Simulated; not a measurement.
Species: Ru V. Configuration: [Kr] 4d4.

Method: Dirac Kohn-Sham, PBEsol, spin-unpolarised, spherical densities, point nucleus; open shells are shared between the two j in proportion to 2j + 1; computed with a radial shooting solver on a logarithmic mesh with Libxc functionals.

Energy parts (hartree):
part                        energy
total                  -4525.52409
kinetic                 4709.34993
electron-nucleus      -10874.60618
Hartree                 1769.39451
exchange-correlation    -129.66236

Orbitals (lengths in bohr, moments of r in powers of bohr; <r^-3> diverges for s and p1/2; r(max) is where P^2 peaks):
| orbital | occ. | eigenvalue (hartree) | <r> | <r^-3> | r(max) | <1/r> | small-component weight |
|---|---|---|---|---|---|---|---|
| 1s1/2 | 2 | -807.2228 | 0.03345 | - | 0.02172 | 45.86 | 2.58e-02 |
| 2s1/2 | 2 | -117.7131 | 0.1454 | - | 0.1231 | 10.49 | 5.34e-03 |
| 2p1/2 | 2 | -108.9330 | 0.1237 | - | 0.09549 | 10.47 | 5.35e-03 |
| 2p3/2 | 4 | -104.1263 | 0.1284 | 2799 | 0.09949 | 9.918 | 5.16e-03 |
| 3s1/2 | 2 | -22.30768 | 0.4026 | - | 0.3619 | 3.624 | 1.46e-03 |
| 3p1/2 | 2 | -18.90281 | 0.3957 | - | 0.3486 | 3.527 | 1.40e-03 |
| 3p3/2 | 4 | -18.08636 | 0.4064 | 482.5 | 0.3582 | 3.393 | 1.35e-03 |
| 3d3/2 | 4 | -12.05677 | 0.3819 | 72.12 | 0.2992 | 3.217 | 1.24e-03 |
| 3d5/2 | 6 | -11.89753 | 0.3854 | 68.42 | 0.3020 | 3.183 | 1.22e-03 |
| 4s1/2 | 2 | -4.66483 | 1.003 | - | 0.9097 | 1.372 | 3.59e-04 |
| 4p1/2 | 2 | -3.62990 | 1.076 | - | 0.9572 | 1.261 | 3.13e-04 |
| 4p3/2 | 4 | -3.49759 | 1.103 | 78.43 | 0.9809 | 1.223 | 3.00e-04 |
| 4d3/2 | 1.6 | -1.91532 | 1.362 | 7.838 | 1.140 | 0.9662 | 1.99e-04 |
| 4d5/2 | 2.4 | -1.89838 | 1.373 | 7.414 | 1.149 | 0.9577 | 1.96e-04 |
| 5s1/2 | 0 | -1.43937 | 2.362 | - | 2.185 | 0.5573 | 8.54e-05 |
| 5p1/2 | 0 | -1.16925 | 2.650 | - | 2.449 | 0.4945 | 7.04e-05 |
| 5p3/2 | 0 | -1.14567 | 2.700 | 14.09 | 2.501 | 0.4842 | 6.84e-05 |

The highest occupied level is 4d5/2 at -51.658 eV. The density falls to 0.001 e/bohr^3 at r = 3.01 bohr.

Run time: the calculation behind this took 0.13 s on one thread (processor not recorded).
